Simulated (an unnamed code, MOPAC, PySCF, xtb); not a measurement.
Donor–acceptor adduct: BFH2 (SMILES BF) (first 4 atoms) with H2O (SMILES O); geometry from B3LYP-D3(BJ)/def2-TZVP, rigid monomers moved along the line of their centres of mass till B1···O5 is 2.03 Å.
(charge 0, multiplicity 1):
```xyz
7

B     -0.3208     0.5431     1.3224
F     -0.5859    -0.6921     0.7760
H      0.7139     1.0478     0.9814
H     -1.2811     1.2327     1.5314
O      0.1734     0.1366     3.2520
H      0.9182    -0.4808     3.2260
H     -0.5746    -0.3413     3.6377
```

Interaction energies are E(AB) − E(A) − E(B) at the monomers' geometry in the complex; basis-set methods are counterpoise corrected. Rows marked so take none.

Frozen-core correlation. Rows in 6-31G* carry no dispersion term and start afresh at each structure (6-31G* with six Cartesian d functions). The state that PM7 reach isn't checked; PM7 holds dispersion and hydrogen-bond terms.

Run with the unnamed code (Gaussian orbitals); MOPAC for PM7 (differences of heats of formation); PySCF for 6-31G* rows; xtb for the GFN methods.

```json
[
 {"level": "PM7", "interaction energy (kcal/mol)": "-14.50"},
 {"level": "GFN1-xTB", "interaction energy (kcal/mol)": "-15.48"},
 {"level": "GFN2-xTB", "interaction energy (kcal/mol)": "-14.50"},
 {"level": "PBE/def2-TZVPPD", "interaction energy (kcal/mol)": "-14.76"},
 {"level": "B3LYP/6-31G* (no counterpoise)", "interaction energy (kcal/mol)": "-18.08"},
 {"level": "M06-2X/6-31G* (no counterpoise)", "interaction energy (kcal/mol)": "-19.97"},
 {"level": "wB97X-V/def2-TZVPPD", "interaction energy (kcal/mol)": "-14.95"},
 {"level": "MP2/aug-cc-pVTZ", "interaction energy (kcal/mol)": "-14.15"},
 {"level": "CCSD/aug-cc-pVDZ", "interaction energy (kcal/mol)": "___"}
]
```

Q: Some entries are withheld; supply them.

A: 
- CCSD/aug-cc-pVDZ, interaction energy (kcal/mol): -12.27

The unnamed code is a first-principles code.
